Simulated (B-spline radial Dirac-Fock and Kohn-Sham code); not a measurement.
# Energy-loss ionisation edge P2 (6p1/2) of Pa

System: neutral protactinium, 1s2 2s2 2p6 3s2 3p6 3d10 4s2 4p6 4d10 4f14 5s2 5p6 5d10 5f2 6s2 6p6 6d1 7s2. These are calculated numbers from a radial B-spline solver; the model is the first Born approximation with generalised oscillator strengths from a Dirac-Hartree-Slater potential (longitudinal and transverse terms; continuum final states only, so no white lines or fine structure). The edge is taken at 32.05 eV (orbital energy of the model).

The run's input, task.json:

```json
{"items": [{
  "Z": 91,
  "q": 0,
  "cfg": [[1, 0, 2], [2, 0, 2], [2, 1, 6], [3, 0, 2], [3, 1, 6], [3, 2, 10], [4, 0, 2], [4, 1, 6], [4, 2, 10], [4, 3, 14], [5, 0, 2], [5, 1, 6], [5, 2, 10], [5, 3, 2], [6, 0, 2], [6, 1, 6], [6, 2, 1], [7, 0, 2]],
  "A": 231,
  "rrms": 5.6995,
  "do": "eels",
  "beams": [[60, 20], [60, 100], [80, 50], [100, 5], [100, 50], [100, 100], [120, 5], [120, 50], [120, 100], [200, 10], [200, 50], [200, 100], [300, 5], [300, 100]]
}]}
```

Command: `python xray2_run.py task.json out`

Generalised oscillator strength df/dE of the whole subshell in 10⁻³ per eV, against momentum transfer:

```
q (1/a₀)  1 eV above  15 eV above  125 eV above  250 eV above
  0.0400        64.3         23.3         0.624         0.147
  0.0695        64.3         23.4         0.627         0.147
   0.121        64.2         23.8         0.637         0.148
   0.210        63.9         24.8         0.666         0.151
   0.365        62.6         27.6         0.760         0.158
   0.634        55.3         32.8          1.07         0.182
    1.10        30.5         30.2          2.25         0.278
    1.91        6.26         8.48          6.65         0.832
    3.33       0.247        0.632          9.13          4.78
    5.78     0.00813       0.0243         0.246          1.35
    10.0    0.000170     0.000646       0.00816        0.0204
    17.5    2.19e-05     4.69e-05      0.000167      0.000321
    30.3    5.86e-07     1.66e-06      5.86e-06      1.09e-05
```

As q goes to zero the values tend to the optical oscillator strength. At 250 eV above the edge the largest value on this grid is at q = 3.33 per a₀; a free electron at rest would take up the loss of 282 eV at q = 4.55 per a₀, where the Bethe ridge forms once the loss is well above the edge energy.
